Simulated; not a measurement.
Basis-set extrapolation for `N#CB(N)O` (PBE0-D4/def2-TZVP geometry, frozen core). Multiplicity 1, RHF reference.

```json
{"": "HF", "def2-TZVPP": "-248.280885", "def2-QZVPP": "-248.291959"}
{"": "MP2 correlation", "def2-TZVPP": "-0.876910", "def2-QZVPP": "-0.940206"}
{"": "CCSD(T) correlation", "def2-TZVPP": "-0.928807", "def2-QZVPP": "not run"}
```

Energies in hartree. Use E(X) = E(∞) + A·exp(−7.88·√X) for Hartree–Fock and E(X) = E(∞) + B·X^(−2.97) for correlation, with X = 3 and 4, and add CCSD(T) minus MP2 of the smaller set to the MP2 limit.

Problem. What is the CCSD(T) energy at the basis-set limit?

Solution. HF limit: -248.291959 + (-0.011074) × 0.13774 = -248.29348. MP2 limit: -0.940206 + (-0.063296) × 0.74074 = -0.98709. Higher-order term: -0.928807 − (-0.876910) = -0.05190. Total: -249.33247 hartree, 77.0 kcal/mol below CCSD(T)/def2-TZVPP.

Wall-clock times of runs on this molecule (8 atoms): PBE0-D4/def2-TZVPP single point, 2.7 s; PBE0-D4/def2-TZVP vibrational analysis, 1.7 min. They ran on 2 threads of Arm Neoverse V1. The hosts were shared, so the times are rough. The program was a development build.
